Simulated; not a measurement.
Results of a calculation; reference values are marked as such.
The mendelevium ion Md36+, 65 electrons, occupied as [Kr] 4d10 4f14 5s2 5p3.

Level of theory: non-relativistic Kohn-Sham, exchange-only B88, spin-polarised, spherical densities, point nucleus; open shells are filled with parallel spins first (spin-orbit coupling, left out, can overturn this in heavy ions); relativity is left out, which matters for an element this heavy (a radial shooting solver on a logarithmic mesh with Libxc functionals).

Energy parts (eV):
part                   energy
total              -854971.09
kinetic             854971.09
electron-nucleus  -1949790.76
Hartree             252293.28
exchange            -12444.71

Orbitals (lengths in bohr, moments of r in powers of bohr; r(max) is where P^2 peaks; r(90%) holds 90 % of the orbital's charge):
orbital,occ.,eigenvalue (eV),<r^4>,r(90%),<r>,r(max)
1s up,1,-123132.0,2.249e-07,0.0266,0.01496,0.009938
1s down,1,-123130.9,2.249e-07,0.0266,0.01496,0.009938
2s up,1,-22721.36,0.00003460,0.0954,0.06238,0.05362
2s down,1,-22720.77,0.00003459,0.0954,0.06238,0.05362
2p up,3,-22091.20,0.00002132,0.0846,0.05254,0.04145
2p down,3,-22090.22,0.00002132,0.0846,0.05254,0.04145
3s up,1,-6737.477,0.001072,0.224,0.1539,0.1439
3s down,1,-6736.782,0.001072,0.224,0.1539,0.1439
3p up,3,-6423.510,0.0009196,0.216,0.1456,0.1345
3p down,3,-6422.645,0.0009195,0.216,0.1456,0.1346
3d up,5,-5837.906,0.0005734,0.193,0.1256,0.1044
3d down,5,-5837.064,0.0005733,0.193,0.1256,0.1044
4s up,1,-2572.727,0.01842,0.453,0.3197,0.3083
4s down,1,-2571.188,0.01835,0.453,0.3196,0.3083
4p up,3,-2422.349,0.01839,0.454,0.3171,0.3039
4p down,3,-2420.706,0.01831,0.453,0.3168,0.3039
4d up,5,-2141.415,0.01771,0.452,0.3086,0.2895
4d down,5,-2139.745,0.01761,0.451,0.3084,0.2895
4f up,7,-1750.661,0.01472,0.434,0.2867,0.2395
4f down,7,-1749.103,0.01460,0.434,0.2864,0.2394
5s up,1,-1310.727,0.1959,0.812,0.5867,0.5878
5s down,1,-1301.257,0.1959,0.813,0.5863,0.5866
5p up,3,-1242.241,0.2094,0.827,0.5944,0.5946
5p down,0,-1232.781,0.2096,0.828,0.5941,0.5935

The highest occupied level is 5p up at -1242.2 eV. The density falls to 0.001 e/bohr^3 at r = 1.32 bohr. The spin density at the nucleus is -7.380 e/bohr^3 (1s -3.562, 2s 0.432, 3s 0.820, 4s -1.297, 5s -3.773). The electron density at the nucleus is 7.465e+05 e/bohr^3.

The calculation behind this took 0.33 s of wall time on one thread (processor not recorded).
